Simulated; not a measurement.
Computed with an electronic-structure code on PBE0-D4/def2-TZVP structures; ΔE is electronic, products minus reactants. CCSD(T)/CBS is the MP2 limit (def2-TZVPP, def2-QZVPP) plus CCSD(T) − MP2 in def2-TZVPP, frozen cores. This one scheme is used for every species. Functionals use def2-TZVPP. B3LYP here is the variant with VWN-RPA as its local correlation; programs differ in this. HSE06 is defined as in plane-wave codes. Open shells (•) are unrestricted, without spin–orbit coupling. For Ge outer-core shells are correlated without core-valence functions, which leaves a few kJ/mol of doubt a bond. Scalar relativity is left out up to krypton.

Consider the hydrogen abstraction from a C–H bond: `[CH3][GeH]([CH3])[CH3]` + `[OH]`• → `[CH2][GeH]([CH3])[CH3]`• + H₂O.

`[CH3][GeH]([CH3])[CH3]`:

Z-matrix (Å, degrees):
```
C
Ge 1 1.956
H 1 1.091 2 110.7
H 1 1.091 2 110.7 3 120.2
H 1 1.092 2 110.2 3 -119.9
C 2 1.956 1 109.9 3 -179.7
C 2 1.956 1 109.9 3 59.3
H 2 1.548 1 109.1 3 -60.2
H 6 1.091 2 110.7 1 179.7
H 6 1.092 2 110.2 1 -60.4
H 6 1.091 2 110.7 1 59.5
H 7 1.091 2 110.7 1 -59.5
H 7 1.092 2 110.2 1 60.4
H 7 1.091 2 110.7 1 -179.7
```

`[OH]`•:

Z-matrix (Å, degrees):
```
O
H 1 0.973
```

`[CH2][GeH]([CH3])[CH3]`•:

```xyz
13

C    -0.011    0.995   -1.693
Ge    0.501    0.024   -0.111
C    -0.066    1.011    1.479
C    -0.294   -1.762   -0.148
H    -0.196    0.502   -2.643
H    -0.099    2.076   -1.708
H     2.044   -0.124   -0.078
H    -1.153    1.111    1.493
H     0.247    0.488    2.385
H     0.375    2.009    1.487
H     0.018   -2.302   -1.043
H    -1.383   -1.691   -0.147
H     0.017   -2.337    0.726
```

H₂O:

```xyz
3

O    -0.261    0.050    0.284
H     0.488    0.612    0.074
H    -0.227   -0.662   -0.358
```

| level | ΔE (kJ/mol) | difference from CCSD(T)/CBS |
| --- | --- | --- |
| LDA (SPW92) | -94.6 | -25.6 |
| PBE-D4 | -71.4 | -2.4 |
| revPBE-D4 | -64.2 | 4.8 |
| BLYP-D4 | -66.1 | 2.9 |
| r2SCAN-D4 | -68.0 | 1.0 |
| B97M-V | -56.0 | 13.0 |
| PBE0-D4 | -61.2 | 7.8 |
| B3LYP-D4 | -60.3 | 8.7 |
| r2SCANh-D4 | -64.7 | 4.3 |
| r2SCAN0-D4 | -59.7 | 9.3 |
| HSE06-D4 | -61.6 | 7.4 |
| BHLYP-D4 | -47.1 | 21.9 |
| CAM-B3LYP-D4 | -62.0 | 7.0 |
| ωB97X-V | -56.0 | 13.0 |
| ωB97M-V | -59.2 | 9.8 |
| B2PLYP | -62.8 | 6.2 |
| PBE | -72.5 | -3.5 |
| revPBE | -67.6 | 1.4 |
| BLYP | -68.4 | 0.6 |
| r2SCAN | -68.4 | 0.6 |
| PBE0 | -62.2 | 6.8 |
| B3LYP | -62.0 | 7.0 |
| r2SCANh | -65.0 | 4.0 |
| r2SCAN0 | -60.1 | 8.9 |
| HSE06 | -62.5 | 6.5 |
| BHLYP | -48.2 | 20.8 |
| CAM-B3LYP | -62.9 | 6.1 |
| RPA@PBE/def2-TZVPP | -42.5 | 26.5 |
| HF/def2-SVP | -13.2 | 55.8 |
| MP2/def2-SVP | -55.0 | 14.0 |
| CCSD(T)/def2-SVP | -43.2 | 25.8 |
| HF/def2-TZVPP | -21.2 | 47.8 |
| MP2/def2-TZVPP | -74.2 | -5.2 |
| SCS-MP2/def2-TZVPP | -64.0 | 5.0 |
| CCSD/def2-TZVPP | -58.3 | 10.7 |
| CCSD(T)/def2-TZVPP | -60.6 | 8.4 |
| HF/def2-QZVPP | -22.4 | 46.6 |
| MP2/def2-QZVPP | -79.4 | -10.4 |
| SCS-MP2/def2-QZVPP | -69.1 | -0.1 |
| CCSD/CBS(def2) | -66.7 | 2.3 |
| CCSD(T)/CBS | -69.0 | 0 |

Largest T1 diagnostic among the species: 0.011.

At CCSD(T), def2-SVP lies +25.8 kJ/mol from the extrapolated value and def2-TZVPP +8.4 kJ/mol. Leaving LDA and LC-ωPBE aside and taking each functional with its dispersion term where it has one, the values spread over 24.3 kJ/mol, from PBE-D4 to BHLYP-D4. LDA lies −22.0 kJ/mol from PBE without D4.

CCSD(T)/CBS has its own doubt, a few kJ/mol and more with outer-core shells, so smaller differences from it don't rank the levels.

Wall-clock times of runs on species here (2 to 14 atoms): revPBE-D4/def2-TZVPP single point (4 runs), 0.2 to 21 s each on 2 to 4 threads, plus one NVIDIA H100 GPU for one of the runs; BHLYP-D4/def2-TZVPP single point (4 runs), 0.25 to 20 s each on 2 to 4 threads, plus one NVIDIA H100 GPU for one of the runs; r2SCANh-D4/def2-TZVPP single point (4 runs), 0.4 to 17 s each on 2 to 4 threads, plus one NVIDIA H100 GPU for one of the runs; r2SCAN-D4/def2-TZVPP single point (4 runs), 0.45 to 23 s each on 2 to 4 threads, plus one NVIDIA H100 GPU for one of the runs; wB97M-V/def2-TZVPP single point (4 runs), 0.55 to 36 s each on 2 to 4 threads, plus one NVIDIA H100 GPU for one of the runs; PBE0-D4/def2-TZVP vibrational analysis (4 runs), 0.8 s to 2.5 min each on 2 to 4 threads, plus one NVIDIA H100 GPU for one of the runs. They ran on AMD EPYC 7R13 or Intel Xeon Platinum 8488C (where recorded). Some hosts and some GPUs were shared with other jobs. The program was a development build.
